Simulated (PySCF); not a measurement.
Order these species by their calculated properties.

All species are isolated and taken at one optimised geometry, non-relativistic unless stated; the electronic structure was computed with PySCF and density fitting.

Dipoles, sizes and rotational constants follow the conformer. The torsions of the flexible species, by atom-mapped SMILES:
- `[OH:1][CH2:2][n+:3]1[cH:4][cH:5][o:6][c:7]1[F:8]`: O1–C2–N3–C4 -85°, H–O1–C2–N3 -91°
- `[CH3:1][CH:2]([CH3:3])[C:4]1=[CH:5][PH2+:6]1`: C1–C2–C4–C5 114°
- `[CH3:1][CH2:2][Si:3]1([S:4][CH3:5])[CH2:6][CH2:7]1`: C1–C2–Si3–S4 178°, C2–Si3–S4–C5 178°
- `[CH2:1]=[CH:2][P@H:3](=[O:4])[CH2:5][OH:6]`: C1–C2–P3–O4 3°, C2–P3–C5–O6 77°, H–O6–C5–P3 47°
- `[CH3:1][O:2][SiH2:3][SiH2:4][SiH3:5]`: C1–O2–Si3–Si4 -179°, O2–Si3–Si4–Si5 -159°

Question: Rank by lowest triplet excitation (Tamm–Dancoff), highest first (TDA wB97X-D/def2-SVPD at GFN2-xTB geometries).
A. `CC[Si]1(SC)CC1`
B. `CC(C)C1=C[PH2+]1`
C. `C#[SiH]`
D. `N#C/C=C/F`
E. `OC[n+]1ccoc1F`

Answer: A (5.01 eV), B (4.80 eV), E (4.48 eV), D (3.89 eV), C (1.97 eV).

Question: Rank by HOMO–LUMO gap, highest first (wB97X-D/def2-SVPD at GFN2-xTB geometries).
A. `CC[Si]1(SC)CC1`
B. `C#[SiH]`
C. `CC(C)C1=C[PH2+]1`
D. `N#C/C=C/F`

Answer: C (10.61 eV), D (10.37 eV), A (9.82 eV), B (7.91 eV).

Q: Give the two extremes of that set in kcal/mol.

A: `C#[SiH]`: 182 kcal/mol; `CC(C)C1=C[PH2+]1`: 245 kcal/mol.

Question: Rank by smallest rotational constant, highest first (GFN2-xTB).
A. `C(/C#N)=C\F`
B. `OC[P@H](C=C)=O`
C. `CO[SiH2][SiH2][SiH3]`
D. `CC(C)C1=C[PH2+]1`
E. `CC[Si]1(SC)CC1`
F. `OC[N+]1=C(F)OC=C1`

Answer: A (2.237 GHz), B (1.899 GHz), D (1.450 GHz), F (1.339 GHz), E (0.904 GHz), C (0.800 GHz).

Question: Rank by HOMO energy, lowest first (wB97X-D/def2-SVPD at GFN2-xTB geometries).
A. `CC(C)C1=C[PH2+]1`
B. `N#C/C=C/F`
C. `OC[n+]1ccoc1F`
D. `CC[Si]1(SC)CC1`
E. `C#[SiH]`

Answer: A (-15.54 eV), C (-15.09 eV), B (-10.27 eV), E (-8.39 eV), D (-7.94 eV).

Question: Rank by lowest singlet excitation, lowest first (TDDFT wB97X-D/def2-SVPD at GFN2-xTB geometries).
A. `c1[n+](CO)c(oc1)F`
B. `C#[SiH]`
C. `N#C/C=C/F`
D. `CC[Si]1(SC)CC1`

Answer: B (2.51 eV), D (5.34 eV), A (6.28 eV), C (6.48 eV).

Question: Rank by electronic spatial extent ⟨r²⟩ about the centre of nuclear charge, lowest first (wB97X-D/def2-SVPD at GFN2-xTB geometries).
A. `CC(C)C1=C[PH2+]1`
B. `N#C/C=C/F`
C. `C#[SiH]`
D. `CC[Si]1(SC)CC1`

Answer: C (115 bohr²), B (473 bohr²), A (845 bohr²), D (1374 bohr²).

Q: Give the two extremes of that set in Å².

A: `C#[SiH]`: 32 Å²; `CC[Si]1(SC)CC1`: 385 Å².

Cost: 7 timed runs behind this (inputs of 4 to 19 atoms) took 1.7 to 61 s of wall time each (median 48 s), on one thread of various Arm Neoverse and Intel Xeon processors (where recorded). Some hosts were shared with other jobs, which can slow a run.
